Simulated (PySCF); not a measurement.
Precursor series Hf Cl-OCH3. All species are isolated molecules in the gas phase. One relaxed conformer stands for each flexible species; it need not be the lowest.

Computed with TPSSh-D3(BJ)/def2-TZVP // BP86-D3(BJ)/def2-SVP run with PySCF. All candidates: neutral, multiplicity 1. 

The HOMO–LUMO gap is 6.97 eV. The HOMO comes out as -7.18 eV and the LUMO is -0.20 eV.

Identify which member has these values.
A) [Hf(Cl)4]
B) [Hf(Cl)(OCH3)3]
C) [Hf(Cl)3(OCH3)]

B, [Hf(Cl)(OCH3)3]. The others give [Hf(Cl)3(OCH3)]: 6.51 eV, -8.35 eV, -1.84 eV; [Hf(Cl)4]: 6.31 eV, -8.99 eV, -2.68 eV
